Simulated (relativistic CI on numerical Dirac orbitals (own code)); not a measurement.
Energy levels of Hs⁶⁹⁺

Computed by Dirac-Coulomb-Breit CI, orbitals from a KLI potential per configuration, model QED, unscaled Slater integrals (own radial code, finite nucleus).

Configurations in the expansion (outside the closed core [Ar] 3d10): 4s²4p⁶4d³, 4s²4p⁶4d²4f, 4s²4p⁵4d⁴, 4s4p⁶4d⁴, 4s4p⁶4d³4f, 4s²4p⁶4d4f5s, 4s²4p⁶4d²5s, 4s²4p⁶4d²5p, 4s²4p⁶4d²5d, 4s²4p⁵4d³5s, 4s²4p⁶4d4f², 4s²4p⁶4f³, 4s4p⁶4d4f³, 4s²4p⁶4f²5s, 4s²4p⁶4f²5p, 4s²4p⁶4d5s², 4s²4p⁶4f5s², 4s4p⁶4d4f5s², 4s²4p⁶5s²5p. Double excitations out of closed p, d and f shells are left out; levels of such configurations are missing from the list, as are those of other unlisted configurations, and high levels can miss mixing partners. These lack a partner that the ground configuration has and come out too high: 4s²4p⁶4d²5d, 4s²4p⁵4d³5s.

The lowest level is 4s²4p⁶4d³ ²D3/2, with 44 % of that term; Hund's rules for 4s²4p⁶4d³ give ⁴F with J = 3/2, of which the calculation keeps J, while another term leads.

| No. | Configuration | Term | J | E (eV) | % | Next component (%) | Landé g | Lifetime (s) |
| --- | --- | --- | --- | --- | --- | --- | --- | --- |
| 1 | 4s²4p⁶4d³ | ²D | 3/2 | 0.000 | 44 | 37 ⁴F | 0.763 |  |
| 2 | 4s²4p⁶4d³ | ⁴F | 5/2 | 127.262 | 77 | 20 ²D | 1.059 | 4.46e-08 |
| 3 | 4s²4p⁶4d³ | ⁴P | 3/2 | 130.808 | 38 | 35 ⁴F | 1.144 | 5.78e-08 |
| 4 | 4s²4p⁶4d³ | ²H | 9/2 | 134.531 | 51 | 40 ²G | 1.017 |  |
| 5 | 4s²4p⁶4d³ | ⁴P | 1/2 | 134.673 | 55 | 45 ²P | 1.757 | 1.56e-07 |
| 6 | 4s²4p⁶4d³ | ²G | 7/2 | 134.923 | 51 | 25 ²F | 1.025 | 2.19e-05 |
| 7 | 4s²4p⁶4d³ | ²D | 5/2 | 151.609 | 54 | 25 ²F | 1.190 | 7.74e-07 |
| 8 | 4s²4p⁶4d³ | ⁴F | 7/2 | 260.321 | 74 | 24 ²G | 1.141 | 2.72e-08 |
| 9 | 4s²4p⁶4d³ | ⁴F | 9/2 | 264.299 | 47 | 39 ²H | 1.124 | 4.57e-08 |
| 10 | 4s²4p⁶4d³ | ⁴P | 3/2 | 266.771 | 39 | 35 ²D | 1.083 | 2.56e-08 |
| 11 | 4s²4p⁶4d³ | ²P | 1/2 | 268.972 | 55 | 45 ⁴P | 1.557 | 3.73e-08 |
| 12 | 4s²4p⁶4d³ | ⁴P | 5/2 | 269.047 | 49 | 30 ²D | 1.339 | 4.25e-08 |
| 13 | 4s²4p⁶4d³ | ²H | 11/2 | 270.891 | 100 |  | 1.079 | 1.23e-07 |
| 14 | 4s²4p⁶4d³ | ²F | 7/2 | 276.242 | 72 | 25 ²G | 1.068 | 9.70e-08 |
| 15 | 4s²4p⁶4d³ | ²F | 5/2 | 276.641 | 47 | 40 ²D | 1.062 | 7.34e-08 |
| 16 | 4s²4p⁶4d³ | ²D | 3/2 | 290.268 | 86 | 10 ²P | 0.840 | 6.17e-08 |
| 17 | 4s²4p⁵4d⁴ | ²P° | 3/2 | 296.605 | 20 | 19 ⁴D° | 1.371 | 2.36e-11 |
| 18 | 4s²4p⁶4d³ | ²G | 9/2 | 397.339 | 46 | 44 ⁴F | 1.177 | 2.46e-08 |
| 19 | 4s²4p⁶4d³ | ²P | 3/2 | 405.882 | 46 | 35 ²D | 1.175 | 2.40e-08 |
| 20 | 4s²4p⁶4d³ | ²D | 5/2 | 412.414 | 56 | 20 ²F | 1.177 | 2.25e-08 |
| 21 | 4s²4p⁵4d⁴ | ⁴D° | 5/2 | 417.772 | 30 | 20 ⁶D° | 1.447 | 2.64e-11 |
| 22 | 4s²4p⁵4d⁴ | ⁴P° | 1/2 | 424.052 | 27 | 26 ²P° | 1.673 | 1.55e-11 |
| 23 | 4s²4p⁵4d⁴ | ²D° | 3/2 | 424.962 | 26 | 22 ⁴F° | 1.292 | 3.04e-11 |
| 24 | 4s²4p⁵4d⁴ | ²F° | 7/2 | 425.160 | 25 | 23 ⁴D° | 1.194 | 3.09e-11 |
| 25 | 4s²4p⁵4d⁴ | ⁴F° | 9/2 | 425.376 | 26 | 22 ²G° | 1.169 | 3.21e-11 |
| 26 | 4s²4p⁵4d⁴ | ²H° | 11/2 | 428.893 | 31 | 29 ⁴G° | 1.128 | 6.66e-11 |
| 27 | 4s²4p⁵4d⁴ | ²F° | 7/2 | 431.055 | 21 | 21 ²G° | 1.101 | 1.90e-11 |
| 28 | 4s²4p⁵4d⁴ | ²F° | 5/2 | 434.449 | 24 | 22 ²D° | 1.033 | 1.82e-11 |
| 29 | 4s²4p⁵4d⁴ | ⁴D° | 3/2 | 438.652 | 21 | 17 ⁴P° | 1.359 | 1.72e-11 |
| 30 | 4s²4p⁵4d⁴ | ⁴D° | 5/2 | 440.005 | 22 | 18 ²D° | 1.196 | 1.15e-11 |

Energies count from the lowest computed level; ° marks odd parity; lifetimes are radiative, by E1, M1, E2, M2, E3 decay to levels of this space only; some are left blank where a channel outside the calculation adds to the decay or the decay crosses a small, uncertain gap.

The mean weight of the leading LS term, summed over parents, in these 30 levels is 45 %, and that of the leading jj configuration (from the same eigenvectors) 99 %, so jj coupling describes them better and the LS labels are nominal.

At this charge energies of transitions that change n are usually good to better than 1 %, and those within a shell (Δn = 0) to a few per cent.

LS names give the leading component of a level, which can be under half, so a name can repeat, a term be missing and a line seem to break the LS rules.

The calculation behind this took 1.2 s (wall time) on one thread of Intel Xeon 6975P-C (Granite Rapids). The host was shared with other jobs.
